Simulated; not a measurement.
The numbers below are computed, except where a source is named.
Minus the highest occupied eigenvalue as an estimate of the ionisation energy, Mn to Mn19+. The LB94 potential has the -1/r tail that LDA and GGA lack but no energy functional. Level of theory: non-relativistic Kohn-Sham, LB94 model potential, spin-polarised, spherical densities, point nucleus; open shells are filled with parallel spins first (a radial shooting solver on a logarithmic mesh with Libxc functionals).

[
 {"species": "Mn", "configuration": "[Ar] 3d5 4s2", "HOMO": "4s down", "-e(HOMO) (eV)": "7.578", "<r> (bohr)": "3.13", "IE, NIST (eV)": "7.434", "kind": "exp."},
 {"species": "Mn+", "configuration": "[Ar] 3d5 4s1", "HOMO": "4s up", "-e(HOMO) (eV)": "17.318", "<r> (bohr)": "2.65", "IE, NIST (eV)": "15.640", "kind": "exp."},
 {"species": "Mn2+", "configuration": "[Ar] 3d5", "HOMO": "3d up", "-e(HOMO) (eV)": "34.144", "<r> (bohr)": "1.11", "IE, NIST (eV)": "33.67", "kind": "exp."},
 {"species": "Mn3+", "configuration": "[Ar] 3d4", "HOMO": "3d up", "-e(HOMO) (eV)": "52.179", "<r> (bohr)": "1.02", "IE, NIST (eV)": "51.2", "kind": "semi-emp."},
 {"species": "Mn4+", "configuration": "[Ar] 3d3", "HOMO": "3d up", "-e(HOMO) (eV)": "72.471", "<r> (bohr)": "0.953", "IE, NIST (eV)": "72.4", "kind": "semi-emp."},
 {"species": "Mn5+", "configuration": "[Ar] 3d2", "HOMO": "3d up", "-e(HOMO) (eV)": "94.775", "<r> (bohr)": "0.898", "IE, NIST (eV)": "95.60", "kind": "exp."},
 {"species": "Mn6+", "configuration": "[Ar] 3d1", "HOMO": "3d up", "-e(HOMO) (eV)": "118.92", "<r> (bohr)": "0.851", "IE, NIST (eV)": "119.20", "kind": "exp."},
 {"species": "Mn7+", "configuration": "[Ar]", "HOMO": "3p", "-e(HOMO) (eV)": "193.75", "<r> (bohr)": "0.817", "IE, NIST (eV)": "195.5", "kind": "semi-emp."},
 {"species": "Mn8+", "configuration": "[Ne] 3s2 3p5", "HOMO": "3p down", "-e(HOMO) (eV)": "220.48", "<r> (bohr)": "0.797", "IE, NIST (eV)": "221.9", "kind": "semi-emp."},
 {"species": "Mn9+", "configuration": "[Ne] 3s2 3p4", "HOMO": "3p down", "-e(HOMO) (eV)": "248.11", "<r> (bohr)": "0.778", "IE, NIST (eV)": "248.6", "kind": "semi-emp."},
 {"species": "Mn10+", "configuration": "[Ne] 3s2 3p3", "HOMO": "3p up", "-e(HOMO) (eV)": "280.84", "<r> (bohr)": "0.763", "IE, NIST (eV)": "286.1", "kind": "semi-emp."},
 {"species": "Mn11+", "configuration": "[Ne] 3s2 3p2", "HOMO": "3p up", "-e(HOMO) (eV)": "310.50", "<r> (bohr)": "0.746", "IE, NIST (eV)": "314", "kind": "semi-emp."},
 {"species": "Mn12+", "configuration": "[Ne] 3s2 3p1", "HOMO": "3p up", "-e(HOMO) (eV)": "340.97", "<r> (bohr)": "0.729", "IE, NIST (eV)": "344", "kind": "semi-emp."},
 {"species": "Mn13+", "configuration": "[Ne] 3s2", "HOMO": "3s", "-e(HOMO) (eV)": "402.52", "<r> (bohr)": "0.722", "IE, NIST (eV)": "403.0", "kind": "semi-emp."},
 {"species": "Mn14+", "configuration": "[Ne] 3s1", "HOMO": "3s up", "-e(HOMO) (eV)": "435.62", "<r> (bohr)": "0.711", "IE, NIST (eV)": "435.17", "kind": "semi-emp."},
 {"species": "Mn15+", "configuration": "[Ne]", "HOMO": "2p", "-e(HOMO) (eV)": "1120.2", "<r> (bohr)": "0.243", "IE, NIST (eV)": "1134", "kind": "semi-emp."},
 {"species": "Mn16+", "configuration": "[He] 2s2 2p5", "HOMO": "2p down", "-e(HOMO) (eV)": "1210.2", "<r> (bohr)": "0.238", "IE, NIST (eV)": "1224", "kind": "semi-emp."},
 {"species": "Mn17+", "configuration": "[He] 2s2 2p4", "HOMO": "2p down", "-e(HOMO) (eV)": "1301.4", "<r> (bohr)": "0.234", "IE, NIST (eV)": "1320", "kind": "semi-emp."},
 {"species": "Mn18+", "configuration": "[He] 2s2 2p3", "HOMO": "2p up", "-e(HOMO) (eV)": "1418.8", "<r> (bohr)": "0.229", "IE, NIST (eV)": "1431", "kind": "semi-emp."},
 {"species": "Mn19+", "configuration": "[He] 2s2 2p2", "HOMO": "2p up", "-e(HOMO) (eV)": "1517.6", "<r> (bohr)": "0.225", "IE, NIST (eV)": "1537", "kind": "semi-emp."}
]

Reference values: NIST Atomic Spectra Database (exp. = measured, semi-emp. = semi-empirical, theory = theoretical value adopted there). Open shells are spherical and high-spin; term and fine-structure splittings are not resolved. For the highly charged ions the gap to NIST does not measure LB94 alone. Relativity, which these runs lack, binds the s electron of Mn14+ more strongly by about 1.7 eV (Dirac minus Schroedinger energy of a one-electron ion with the same level; inner penetration adds to it), while NIST minus -e(HOMO) is -0.452 eV. Steps in the NIST column where removal passes from j = l + 1/2 to j = l - 1/2 have no counterpart in these runs.

Time and hardware: 20 timed runs behind this took 0.06 to 3.5 s of wall time each (median 0.095 s), on one thread (processor not recorded).
